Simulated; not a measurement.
Reactions of `CO[B]([AlH2])[SiH3]`.

Program: an electronic-structure code. Geometries: PBE0-D4/def2-TZVP. ΔE: electronic, gas phase. CCSD(T)/CBS adds triple-zeta CCSD(T) − MP2 to the extrapolated MP2 energy (def2 sets, frozen cores). This one scheme is used for every species. DFT in def2-TZVPP. def2 core potentials past Kr. For I, Se outer-core shells are correlated without core-valence functions, which leaves a few kJ/mol of doubt a bond. Scalar relativity is left out up to krypton. Each species was taken in one conformer, which may not be the lowest. Close contacts that the SMILES don't draw, and that count in the energies: Al···F 2.01 Å in `FC[SiH2][NH][AlH2]`; Al···F 2.00 Å in `FC[S][AlH2]`; Al···F 2.14 Å in `FC[BH][AlH2]`.

```
                                                                                   reaction  CCSD(T)/CBS(def2) (eV)
                     `CO[B]([AlH2])[SiH3]` + `[OH][AlH2]` → `[AlH2][O][AlH2]` + `COB[SiH3]`                   -2.11
                     `CO[B]([AlH2])[SiH3]` + `CC[SiH2]F` → `CC[SiH](F)[AlH2]` + `COB[SiH3]`                       ?
`CO[B]([AlH2])[SiH3]` + `C[SiH2][SiH2][SeH]` → `C[SiH2][B]([AlH2])[SiH3]` + `CO[SiH2][SeH]`                    0.35
                               `CO[B]([AlH2])[SiH3]` + `NCN` → `NC[NH][AlH2]` + `COB[SiH3]`                   -1.46
              `CO[B]([AlH2])[SiH3]` + `CC1(Cl)C=C1` → `COB([SiH3])Cl` + `C[C]1([AlH2])C=C1`                   -1.61
                `CO[B]([AlH2])[SiH3]` + `[OH][AlH][I]` → `[OH][AlH][AlH2]` + `COB([SiH3])I`                    0.48
                   `CO[B]([AlH2])[SiH3]` + `N[SiH2]CF` → `FC[SiH2][NH][AlH2]` + `COB[SiH3]`                   -1.80
                                `CO[B]([AlH2])[SiH3]` + `FCS` → `FC[S][AlH2]` + `COB[SiH3]`                       ?
                           `CO[B]([AlH2])[SiH3]` + `FCBI` → `COB([SiH3])I` + `FC[BH][AlH2]`                   -0.30
      `CO[B]([AlH2])[SiH3]` + `CO[CH2][AlH][CH3]` → `CO[CH2][AlH][SiH3]` + `CO[B](C)[AlH2]`                       ?
```

(1) Fill in the missing values. (Estimate.)

Largest T1 diagnostic: 0.015, for `CO[B]([AlH2])[SiH3]`.

Results:

(1) The program gave: `CO[B]([AlH2])[SiH3]` + `CC[SiH2]F` → `CC[SiH](F)[AlH2]` + `COB[SiH3]`: -0.26 eV; `CO[B]([AlH2])[SiH3]` + `FCS` → `FC[S][AlH2]` + `COB[SiH3]`: -1.71 eV; `CO[B]([AlH2])[SiH3]` + `CO[CH2][AlH][CH3]` → `CO[CH2][AlH][SiH3]` + `CO[B](C)[AlH2]`: -0.28 eV.

Wall times of runs on species here (5 to 15 atoms): PBE0-D4/def2-TZVPP single point (26 runs), 0.7 to 5.5 s each on 2 to 4 threads; PBE0-D4/def2-TZVP relaxation (26 runs), 2.9 s to 1.7 min each on 2 to 4 threads, plus one NVIDIA H100 GPU for one of the runs; PBE0-D4/def2-TZVP vibrational analysis (16 runs), 22 s to 3.9 min each on 2 to 4 threads, plus one NVIDIA H100 GPU for one of the runs; CCSD(T)/def2-TZVPP single point (26 runs), 2.9 s to 19 min each on 2 to 4 threads, plus one NVIDIA H100 GPU for one of the runs. They ran on various AMD EPYC, Arm Neoverse and Intel Xeon processors (where recorded). Some hosts and some GPUs were shared, and the program was a development build.
